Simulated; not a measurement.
Reactions of `C=C[SiH2][SiH](F)F`.

Computed with an electronic-structure code on PBE0-D4/def2-TZVP structures; ΔE is electronic, products minus reactants. CCSD(T)/CBS adds triple-zeta CCSD(T) − MP2 to the extrapolated MP2 energy (def2 sets, frozen cores). This one scheme is used for every species, atoms too. No spin–orbit coupling; open shells (•) take unrestricted orbitals. Spin–orbit coupling would lower the free atoms: a little for C, F, Si. Each species was taken in one conformer, which may not be the lowest.

Order these by ΔE at CCSD(T)/CBS, lowest first. (Best estimate.)
A. `C=C[SiH2][SiH](F)F` + H₂O → `C=C[SiH2]O` + `F[SiH2]F`
B. `C=C[SiH2][SiH](F)F` + H–F → `F[SiH2][SiH](F)F` + `C=C`
C. `C=C[SiH2][SiH](F)F` → `F[SiH](F)/C=C\[SiH3]`
D. `C=C[SiH2][SiH](F)F` + H₂ → `C=C[SiH2][SiH2]F` + H–F
E. `C=C[SiH2][SiH](F)F` + `[AlH2][SH]` → `C=C[SiH2][S][AlH2]` + `F[SiH2]F`
F. `C=C[SiH2][SiH](F)F` → 2 C• + 2 F• + 6 H• + 2 Si•
G. `C=C[SiH2][SiH](F)F` → `C=C[SiH](F)F` + `[SiH2]`
H. `C=C[SiH2][SiH](F)F` + SiH₄ → `F[SiH](F)[SiH3]` + `C=C[SiH3]`

B (-112.4 kJ/mol), A (-100.3 kJ/mol), E (-81.2 kJ/mol), C (-13.1 kJ/mol), H (+1.2 kJ/mol), D (+127.5 kJ/mol), G (+211.9 kJ/mol), F (+4615.7 kJ/mol).

Largest T1 diagnostic: 0.014, for `[SiH2]`.

Wall times of runs on species here: PBE0-D4/def2-TZVP vibrational analysis (14 runs), 0.15 s to 4 min each. They ran on 2 to 4 threads of various AMD EPYC and Arm Neoverse processors (where recorded). Some shared hosts; development build.
